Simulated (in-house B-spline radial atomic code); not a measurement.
Successive ionisation energies of seaborgium; each step leads to the configuration of the next row (after the last: [He] 2s2 2p2). NIST's values go from ground level to ground level; the uncertainty of those that are theory runs from under 0.1 % in few-electron ions to several per cent in heavy many-electron ones. Computed with a radial B-spline atomic code at the basis-set limit: non-relativistic Hartree-Fock, average of the configuration, point nuclei.

This level leaves out relativity, spin-orbit splitting included, which matters for heavy ions.

| ion | configuration | ionisation energy (eV) | tabulated value (eV) | tabulated kind | computed minus tabulated (eV) | highest orbital | largest mean radius (bohr) |
| --- | --- | --- | --- | --- | --- | --- | --- |
| Sg88+ | [Ne] 3s2 3p6 | 13125.0 | 13600 | tabulated theory | -475 | 3p | 0.13722 |
| Sg89+ | [Ne] 3s2 3p5 | 13305.4 | 13800 | tabulated theory | -495 | 3p | 0.13688 |
| Sg90+ | [Ne] 3s2 3p4 | 13486.6 | 14000 | tabulated theory | -513 | 3p | 0.13654 |
| Sg91+ | [Ne] 3s2 3p3 | 13668.7 | 14200 | tabulated theory | -531 | 3p | 0.13621 |
| Sg92+ | [Ne] 3s2 3p2 | 13851.7 | 16600 | tabulated theory | -2748 | 3p | 0.13588 |
| Sg93+ | [Ne] 3s2 3p1 | 14035.4 | 16800 | tabulated theory | -2765 | 3p | 0.13555 |
| Sg94+ | [Ne] 3s2 | 14383.8 | 17300 | tabulated theory | -2916 | 3s | 0.13522 |
| Sg95+ | [Ne] 3s1 | 14564.3 | 17500 | tabulated theory | -2936 | 3s | 0.13485 |
| Sg96+ | [He] 2s2 2p6 | 33616.3 | 34500 | tabulated theory | -884 | 2p | 0.058415 |
| Sg97+ | [He] 2s2 2p5 | 34095.7 | 35000 | tabulated theory | -904 | 2p | 0.058248 |
| Sg98+ | [He] 2s2 2p4 | 34577.8 | 35600 | tabulated theory | -1022 | 2p | 0.058082 |
| Sg99+ | [He] 2s2 2p3 | 35062.7 | 36100 | tabulated theory | -1037 | 2p | 0.057917 |

Where is the largest jump?

From Sg95+ to Sg96+, by a factor of 2.31 (14564 to 33616 eV); the highest orbital goes from 3s to 2p.

Cost: 13 timed runs behind this took 0.02 to 0.04 s of wall time each (median 0.04 s), on one thread (processor not recorded).
